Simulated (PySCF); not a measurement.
Cost against size for one kind of job: PySCF 2.14.0, density-fitted response routines, GIAO PBE0/pcSseg-1 NMR shielding, non-relativistic, gas phase; work: shieldings, ring-centre shieldings, charges and field gradients. Hardware: one thread, Arm Neoverse V2 (aarch64), on a shared host. Times come from a shared host and carry two figures at best.

| species (SMILES) | atoms | electrons | basis functions | SCF cycles | wall time |
| --- | --- | --- | --- | --- | --- |
| C#CC1=C(F)CC1=O | 11 | 56 | 151 | 16 | 14 s |
| C=Cc1pcc[p-]1 | 12 | 66 | 158 | 14 | ? |
| C#Cc1pc(C)oc1C=C | 17 | 78 | 212 | 15 | 33 s |
| CN(C)c1cpcpc1 | 18 | 82 | 212 | 14 | 36 s |
| Cc1ccc(P=C=O)cc1 | 17 | 78 | 212 | 15 | 52 s |
| [BH3-][P@+]1(C=C)C=CC=C1C | 21 | 74 | 220 | 14 | ? |
| [Br][Al]([Br])[CH]1CCCC1 | 17 | 122 | 236 | 12 | 58 s |
| C=CC[C@@]12C=C[C@H]3C=C[C@@H]1[C@H]32 | 23 | 78 | 247 | 14 | 48 s |
| C=C[C@@H]1CCc2ccccc21 | 23 | 78 | 247 | 14 | 48 s |

Task: Estimate the withheld figures.

Result: `C=Cc1pcc[p-]1`: 16 s; `[BH3-][P@+]1(C=C)C=CC=C1C`: 41 s.
